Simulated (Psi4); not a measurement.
C2H10Al2, singlet, geometry from GFN2-xTB (such geometries of metal compounds can be far from the true shape). Base run: M06-2X/def2-SV(P) (Psi4).

Here is a job for Psi4.
```
memory 2 GB

molecule mol {
0 1
Al    1.287365   -0.016426    0.228255
Al   -1.290837    0.015254    0.207815
C     0.022968    1.656875   -0.329130
H     0.895398    2.297034   -0.105114
H    -0.836912    2.318320   -0.118848
H     0.030359    1.546257   -1.432818
H     1.697506   -0.025620    1.723132
H     2.408771   -0.027181   -0.848588
C    -0.017654   -1.655080   -0.338355
H    -0.893513   -2.296398   -0.131703
H     0.838797   -2.317684   -0.117969
H    -0.007477   -1.538532   -1.441411
H    -1.724726    0.016430    1.696000
H    -2.394957    0.031845   -0.886672
}

set {
  basis def2-sv(p)
  reference rks
}

energy('m06-2x')
print_variables()
```

Variants of this job, named by their change:

```csv
change,E (Eh),dipole (D),core-seconds (rough)
base,-566.74661,1.28,10
functional = m06,-566.74444,1.22,20
functional = b3lyp5,-566.70253,1.30,8
functional = m11,-566.75450,1.40,20
functional = scan,-566.79725,1.38,20
functional = tpssh,-566.88983,1.33,20
functional = cam-b3lyp,-566.77896,1.28,9
functional = b97m-v,?,?,200
functional = wb97x,?,1.30,9
functional = x3lyp,-566.74656,1.29,10
functional = wb97m-v,?,1.28,200
functional = pw6b95,-567.39742,1.30,20
functional = mn15,?,1.33,20
```

Complete the blanks.


- functional = b97m-v, E (Eh): -566.71927
- functional = b97m-v, dipole (D): 1.37
- functional = wb97x, E (Eh): -566.79957
- functional = wb97m-v, E (Eh): -566.72213
- functional = mn15, E (Eh): -566.45519

Absolute energies of different levels of theory aren't comparable as measures of quality.
